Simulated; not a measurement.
Trial structure: C2H8AlN (intended: SMILES NC[CH2][AlH2]), torsions set: N1-C2-C3-Al4 = -60 deg, H5-N1-C2-C3 = 120 deg, C2-C3-Al4-H11 = 60 deg.

```xyz
12

N     -1.6370    -0.1433     0.4236
C     -0.3532    -0.6484     0.9050
C      0.7898     0.3045     0.5420
Al     0.9369     0.5413    -1.4397
H     -2.0478    -0.8412    -0.2386
H     -1.4735     0.7424    -0.1086
H     -0.4046    -0.7701     2.0090
H     -0.1669    -1.6475     0.4542
H      0.6135     1.3023     0.9968
H      1.7553    -0.0992     0.9138
H     -0.2948     1.1334    -2.2655
H      2.2824     0.1259    -2.1922
```
Charge 0, spin multiplicity 1.

Method: PBE0/def2-TZVP, restricted.

After 32 energy evaluations the energy has fallen by 1.12 eV and it rearranges. Against the intended bonding: Newly counted as bonds: N1–Al4 (3.25 → 2.07 Å). The end point (C1): minimum.

Final geometry:
```xyz
12

N     -1.1110    -0.2866    -0.2895
C     -0.1924    -0.5570     0.8674
C      0.9441     0.4449     0.6880
Al     0.5258     0.5170    -1.2709
H     -1.6291    -1.0999    -0.6001
H     -1.7844     0.4342    -0.0534
H     -0.7408    -0.5161     1.8148
H      0.1729    -1.5779     0.7392
H      0.7362     1.3801     1.2157
H      1.9005     0.0616     1.0432
H      0.0857     1.8801    -1.9839
H      1.0926    -0.6802    -2.1707
```

The intended structure (SMILES NC[CH2][AlH2]) lies 0.84 eV higher at this level. On the way the run lingered on a plateau 1.00 eV above its end. Bonds are judged by distance (1.2 times the sum of covalent radii, 1.32 for bridging hydrogen, 1.5 where pieces are held stiffly; atoms across a flat four-ring of two O, N, S or halogen bridges, and doubly bridged s-block atoms, are not joined).
